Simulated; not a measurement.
A set of 12 reactions (ligand exchange), with CCSD(T)/CBS values in kJ/mol:

```csv
reaction,ΔE
`F[CH]([SiH3])[GeH3]` + `[GeH3][TeH]` → `[GeH3][Te][GeH3]` + `FC[SiH3]`,-91.5
`C[NH][AlH][O][SiH3]` + `OCF` → `FCO[SiH3]` + `C[NH][AlH][OH]`,32.2
`O[SiH2]C[SiH](O)O` + `O[SiH](S)Cl` → `O[SiH](O)S[SiH](O)Cl` + `C[SiH2]O`,-54.1
`OC[O][SnH3]` + HI → `[SnH3][I]` + `OCO`,-108.1
`OCCBF` + `C=C(N)[SiH3]` → `C=C([SiH3])NBF` + `CCO`,-127.8
`[Cl][Al]([Cl])[Cl]` + `O[SiH3]` → `[SiH3][O][Al]([Cl])[Cl]` + HCl,-3.0
`[F][Al]([F])[O][SiH3]` + `C[SeH]` → `C[Se][Al]([F])[F]` + `O[SiH3]`,41.1
`F[SiH2]P` + `CN[SiH2]Cl` → `CN([SiH2]F)[SiH2]Cl` + PH₃,-57.1
`O=C[NH][SnH2][OH]` + NH₃ → `[NH2][SnH2][OH]` + `NC=O`,42.7
`N=[CH][AlH][NH2]` + `CNC` → `C[N](C)[AlH][NH2]` + `C=N`,-93.1
`[AlH2][O]CS[SiH3]` + `C1N[SiH2]1` → `[AlH2][N]1C[SiH2]1` + `OCS[SiH3]`,43.8
`NB(O)C1C=C1` + `O[SiH3]` → `NB(O)O[SiH3]` + `C1=CC1`,-114.5
```

Gas-phase electronic energies from the program, PBE0-D4/def2-TZVP geometries. CCSD(T)/CBS is the MP2 limit (def2-TZVPP, def2-QZVPP) plus CCSD(T) − MP2 in def2-TZVPP, frozen cores. This one scheme is used for every species. DFT in def2-TZVPP. B3LYP here is the variant with VWN-RPA as its local correlation; programs differ in this. def2 core potentials past Kr. For Ge, I, Se, Sn, Te outer-core shells are correlated without core-valence functions, which leaves a few kJ/mol of doubt a bond. Scalar relativity is left out up to krypton. Each species was taken in one conformer, which may not be the lowest. Close contacts that the SMILES don't draw, and that count in the energies: S···Al 2.50 Å in `[AlH2][O]CS[SiH3]`.

Problem. Give the mean, mean absolute and largest difference (level minus CCSD(T)/CBS, kJ/mol) for: PBE-D4, PBE0-D4, B3LYP-D4, B2PLYP, PBE0, B3LYP, MP2/def2-TZVPP, SCS-MP2/def2-TZVPP, CCSD(T)/def2-TZVPP, MP2/def2-QZVPP, SCS-MP2/def2-QZVPP, HF/CBS(def2), MP2/CBS(def2), CCSD/CBS(def2). (An estimate is asked.)

Solution. The program gave:
| level | mean | mean absolute | largest |
| --- | --- | --- | --- |
| PBE-D4 | 2.0 | 6.2 | 16.1 |
| PBE0-D4 | 0.3 | 4.9 | 11.8 |
| B3LYP-D4 | -0.9 | 2.5 | -6.5 |
| B2PLYP | -0.7 | 3.1 | -8.0 |
| PBE0 | 0.6 | 5.6 | 16.9 |
| B3LYP | -0.4 | 4.7 | -13.9 |
| MP2/def2-TZVPP | -1.4 | 2.5 | -6.2 |
| SCS-MP2/def2-TZVPP | -1.0 | 4.0 | 8.9 |
| CCSD(T)/def2-TZVPP | 0.8 | 3.1 | 9.5 |
| MP2/def2-QZVPP | -1.9 | 2.6 | -7.0 |
| SCS-MP2/def2-QZVPP | -1.5 | 3.1 | 7.0 |
| HF/CBS(def2) | -4.6 | 10.0 | -24.8 |
| MP2/CBS(def2) | -2.3 | 3.3 | -8.7 |
| CCSD/CBS(def2) | -0.7 | 1.8 | 3.8 |

The largest T1 diagnostic in the set is 0.016, for `O=C[NH][SnH2][OH]` (customary mark 0.02).

CCSD(T)/CBS is a level of theory with its own doubt, and the functionals carry their triple-zeta basis error, so these figures describe this set and don't rank the functionals.

Wall-clock times of runs on species here (2 to 14 atoms): PBE-D4/def2-TZVPP single point (46 runs), 0.25 to 14 s each on 2 to 4 threads, plus one NVIDIA H100 GPU for 3 of the runs; B3LYP-D4/def2-TZVPP single point (46 runs), 0.25 to 9 s each on 2 to 4 threads, plus one NVIDIA H100 GPU for 3 of the runs; PBE0-D4/def2-TZVP relaxation (46 runs), 0.65 s to 2.9 min each on 2 to 4 threads, plus one NVIDIA H100 GPU for 4 of the runs; PBE0-D4/def2-TZVP vibrational analysis (35 runs), 1.5 s to 3 min each on 2 to 4 threads, plus one NVIDIA H100 GPU for one of the runs. They ran on various AMD EPYC, Arm Neoverse and Intel Xeon processors (where recorded). Some hosts and some GPUs were shared with other jobs. The program was a development build.
